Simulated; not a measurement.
The bismuth ion Bi4+, configuration [Xe] 4f14 5d10 6s1.

Calculated with a radial shooting solver on a logarithmic mesh with Libxc functionals: Dirac Kohn-Sham, PBEsol, spin-unpolarised, spherical densities, finite nucleus; Fermi nuclear charge, rms radius 5.5211 fm.

Energy parts (eV):
part                       energy
total                  -586833.66
kinetic                 685358.75
electron-nucleus      -1483988.31
Hartree                 222450.63
exchange-correlation    -10654.73

Orbitals (lengths in bohr, moments of r in powers of bohr; r(max) is where P^2 peaks):
[
 {"orbital": "1s1/2", "occ.": "2", "eigenvalue (eV)": "-90462.43", "<r>": "0.01580", "<r^4>": "3.336e-07", "r(max)": "0.009664"},
 {"orbital": "2s1/2", "occ.": "2", "eigenvalue (eV)": "-16274.80", "<r>": "0.06581", "<r^4>": "0.00004754", "r(max)": "0.05644"},
 {"orbital": "2p1/2", "occ.": "2", "eigenvalue (eV)": "-15647.34", "<r>": "0.05389", "<r^4>": "0.00002791", "r(max)": "0.04119"},
 {"orbital": "2p3/2", "occ.": "4", "eigenvalue (eV)": "-13329.15", "<r>": "0.06294", "<r^4>": "0.00004566", "r(max)": "0.04902"},
 {"orbital": "3s1/2", "occ.": "2", "eigenvalue (eV)": "-3959.250", "<r>": "0.1711", "<r^4>": "0.001713", "r(max)": "0.1588"},
 {"orbital": "3p1/2", "occ.": "2", "eigenvalue (eV)": "-3673.720", "<r>": "0.1616", "<r^4>": "0.001479", "r(max)": "0.1478"},
 {"orbital": "3p3/2", "occ.": "4", "eigenvalue (eV)": "-3154.741", "<r>": "0.1780", "<r^4>": "0.002123", "r(max)": "0.1636"},
 {"orbital": "3d3/2", "occ.": "4", "eigenvalue (eV)": "-2683.464", "<r>": "0.1545", "<r^4>": "0.001386", "r(max)": "0.1269"},
 {"orbital": "3d5/2", "occ.": "6", "eigenvalue (eV)": "-2573.383", "<r>": "0.1595", "<r^4>": "0.001543", "r(max)": "0.1312"},
 {"orbital": "4s1/2", "occ.": "2", "eigenvalue (eV)": "-940.0563", "<r>": "0.3771", "<r^4>": "0.03722", "r(max)": "0.3565"},
 {"orbital": "4p1/2", "occ.": "2", "eigenvalue (eV)": "-815.5848", "<r>": "0.3778", "<r^4>": "0.03906", "r(max)": "0.3537"},
 {"orbital": "4p3/2", "occ.": "4", "eigenvalue (eV)": "-687.5802", "<r>": "0.4126", "<r^4>": "0.05513", "r(max)": "0.3856"},
 {"orbital": "4d3/2", "occ.": "4", "eigenvalue (eV)": "-484.2910", "<r>": "0.4161", "<r^4>": "0.06290", "r(max)": "0.3763"},
 {"orbital": "4d5/2", "occ.": "6", "eigenvalue (eV)": "-460.3909", "<r>": "0.4272", "<r^4>": "0.06962", "r(max)": "0.3860"},
 {"orbital": "5s1/2", "occ.": "2", "eigenvalue (eV)": "-198.2532", "<r>": "0.8312", "<r^4>": "0.8581", "r(max)": "0.7715"},
 {"orbital": "4f5/2", "occ.": "6", "eigenvalue (eV)": "-196.4800", "<r>": "0.4380", "<r^4>": "0.1012", "r(max)": "0.3397"},
 {"orbital": "4f7/2", "occ.": "8", "eigenvalue (eV)": "-190.9858", "<r>": "0.4441", "<r^4>": "0.1069", "r(max)": "0.3441"},
 {"orbital": "5p1/2", "occ.": "2", "eigenvalue (eV)": "-154.9641", "<r>": "0.8841", "<r^4>": "1.139", "r(max)": "0.8066"},
 {"orbital": "5p3/2", "occ.": "4", "eigenvalue (eV)": "-130.1664", "<r>": "0.9725", "<r^4>": "1.672", "r(max)": "0.8828"},
 {"orbital": "5d3/2", "occ.": "4", "eigenvalue (eV)": "-69.3128", "<r>": "1.184", "<r^4>": "4.144", "r(max)": "1.014"},
 {"orbital": "5d5/2", "occ.": "6", "eigenvalue (eV)": "-66.1945", "<r>": "1.222", "<r^4>": "4.695", "r(max)": "1.043"},
 {"orbital": "6s1/2", "occ.": "1", "eigenvalue (eV)": "-50.9131", "<r>": "1.947", "<r^4>": "25.37", "r(max)": "1.778"}
]

The highest occupied level is 6s1/2 at -50.913 eV. The density falls to 0.001 e/bohr^3 at r = 3.19 bohr. The electron density at the nucleus is 2.965e+06 e/bohr^3. Summed over all electrons, <r^2> = 35.84 bohr^2, which gives a Langevin (diamagnetic) susceptibility term of -28.4 x 10^-6 cm^3/mol.

The calculation behind this took 0.21 s (wall time) on one thread (processor not recorded).
